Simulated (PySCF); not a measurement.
# Electron correlation in Am⁺ (americium, charge +1)

[Rn] 5f7 7s1, high-spin 9S determinant. Calculation: PySCF 2.14, in cc-pVTZ-X2C (11s10p8d6f3g1h, 161 functions); scalar relativity by spin-free X2C-1e. Frozen: [Xe] 4f14 5d10; 16 electrons correlated.

MP2 pair energies summed by pair of shells (mhartree):

```
 pair   energy  share (%)
5f-6p  -238.14       39.3
5f-5f  -134.68       22.2
6p-6p  -109.89       18.1
5f-6s   -46.35        7.7
6s-6p   -33.66        5.6
6p-7s   -21.70        3.6
5f-7s   -14.89        2.5
6s-6s    -5.12        0.8
6s-7s    -1.15        0.2
```

Total MP2 correlation energy: -605.57 mhartree.

Same-spin part -295.97 and opposite-spin part -309.60 mhartree; SCS-MP2 scales them by 1/3 and 6/5 to -470.18 mhartree.

Timing: the PySCF run behind this needed 4.9 s (wall time) on 2 threads of Arm Neoverse V1. The host was shared, so the time is rough. Work shared with other runs, such as the integrals, isn't counted.
